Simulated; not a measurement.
Species: Lr I. Configuration: [Rn] 5f14 7s2 7p1 (the NIST ground configuration). Calculated with a radial shooting solver on a logarithmic mesh with Libxc functionals: scalar-relativistic Kohn-Sham, BLYP, spin-polarised, spherical densities, finite nucleus; open shells are filled with parallel spins first (spin-orbit coupling, left out, can overturn this in heavy ions); Fermi nuclear charge, rms radius 5.95 fm (estimated from 0.836 A^(1/3) + 0.57 fm).

Unscreened Slater integrals over Kohn-Sham orbitals (cm^-1). They are taken over the spin-up orbitals.

integral,value
"F0(7p,7p)",38055
"F2(7p,7p)",20260
"F0(7p,7s)",44794
"G1(7p,7s)",21743
"F0(7p,5f)",50069
"F2(7p,5f)",5663.2
"G2(7p,5f)",1352.7
"G4(7p,5f)",1186.7
"F0(7p,6p)",49084
"F2(7p,6p)",9061.0
"G0(7p,6p)",1453.5
"G2(7p,6p)",1961.7
"F0(7s,7s)",59516
"F0(7s,5f)",76194
"G3(7s,5f)",3526.7
"F0(7s,6p)",73496
"G1(7s,6p)",7750.6
"F0(5f,5f)",202300
"F2(5f,5f)",99941
"F4(5f,5f)",65274
"F6(5f,5f)",47963
"F0(5f,6p)",151570
"F2(5f,6p)",63650
"G2(5f,6p)",38805
"G4(5f,6p)",28886
"F0(6p,6p)",131390
"F2(6p,6p)",71556

Derived for the open shells (J is the average intra-shell exchange parameter used in DFT+U). 7p: J = F2/5 = 4052 cm^-1.

Run time: the calculation behind this took 0.45 s (wall time) on one thread (processor not recorded).
